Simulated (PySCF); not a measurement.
## Finite-field polarisability of Xe²⁺ (xenon, charge +2)

[Kr] 4d10 5s2 5p4, high-spin 3P determinant. All numbers are calculated (PySCF 2.14, the spin-free X2C one-electron Hamiltonian (Gaussian nucleus), in aug-cc-pVTZ-DK3). Frozen: [Kr] 4d10. Energy changes in a uniform field (μhartree):

```csv
axis,F (au),HF,MP2,CCSD,CCSD(T)
x,0.0039,-97.530,-97.292,-97.077,-97.090
x,0.0078,-390.151,-389.202,-388.343,-388.395
y,0.004,-101.877,-102.300,-102.003,-102.122
y,0.008,-407.578,-409.274,-408.086,-408.561
```

By symmetry the remaining axis equals x.

Q: Derive α along x at CCSD(T) from the two fields.

A: With ΔE = −αF²/2 − γF⁴/24, α = −(16 ΔE(F) − ΔE(2F))/(6F²) = 12.77 bohr³.

Q: And the mean polarisability at each level?

A: The components xx, yy, zz at CCSD(T) are 12.77, 12.76, 12.77, the third axis being equal by symmetry to one of the two computed. Means: HF 12.79, MP2 12.79, CCSD 12.76, CCSD(T) 12.77 bohr³.
